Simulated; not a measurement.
Initial-state core-level shifts of the radon ion Rn+ when its valence configuration changes from [Hg] 6p5. All-electron calculation, Dirac Kohn-Sham, LDA (Slater exchange, Perdew-Wang correlation), spin-unpolarised, spherical densities, finite nucleus; open shells fill j = l - 1/2 first; Fermi nuclear charge, rms radius 5.6915 fm. Program: a radial shooting solver on a logarithmic mesh with Libxc functionals. Shifts are changes of the shell-averaged eigenvalues in eV (positive: less bound); the change of the density at the nucleus, which sets a Mossbauer isomer shift, is in e/bohr^3, on a base of 3.744e+06.

valence,1s,2p,4s,5p,density at nucleus
[Xe] 4f14 5d9 6s2 6p6,-7.228,-7.546,-7.192,-6.046,+139.5
[Xe] 4f14 5d10 6s1 6p6,-2.075,-2.002,-2.011,-1.920,-548.8
[Xe] 4f13 5d10 6s2 6p6,-23.757,-25.470,-24.095,-10.050,+481.4

Timing: 4 timed runs behind this took 0.34 to 0.41 s of wall time each, on one thread (processor not recorded).
